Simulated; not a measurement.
The numbers below are computed, except where a source is named.
All-electron atom: Ca V in [Ne] 3s2 3p4 (the NIST ground configuration). Code: a radial shooting solver on a logarithmic mesh with Libxc functionals. Model: Dirac Kohn-Sham, LDA (Slater exchange, VWN5 correlation), spin-unpolarised, spherical densities, finite nucleus; open shells fill j = l - 1/2 first; Fermi nuclear charge, rms radius 3.4776 fm.

Unscreened Slater integrals over Kohn-Sham orbitals (cm^-1). Large and small components are both included.

\begin{tabular}{lr}
integral & value \\ \hline
F0(3p3/2,3p3/2) & 170260 \\
F2(3p3/2,3p3/2) & 86299 \\
F0(3p3/2,3p1/2) & 170690 \\
G2(3p3/2,3p1/2) & 86477 \\
F0(3p3/2,3s1/2) & 174840 \\
G1(3p3/2,3s1/2) & 116710 \\
F0(3p3/2,2p3/2) & 230180 \\
F2(3p3/2,2p3/2) & 45771 \\
G0(3p3/2,2p3/2) & 18488 \\
G2(3p3/2,2p3/2) & 19042 \\
F0(3p1/2,3p1/2) & 171130 \\
F0(3p1/2,3s1/2) & 175300 \\
G1(3p1/2,3s1/2) & 117020 \\
F0(3p1/2,2p3/2) & 231240 \\
G2(3p1/2,2p3/2) & 19048 \\
F0(3s1/2,3s1/2) & 179910 \\
F0(3s1/2,2p3/2) & 238380 \\
G1(3s1/2,2p3/2) & 20050 \\
F0(2p3/2,2p3/2) & 611950 \\
F2(2p3/2,2p3/2) & 285940 \\
\end{tabular}

Cost: the run behind this needed 0.08 s of wall time on one thread (processor not recorded).
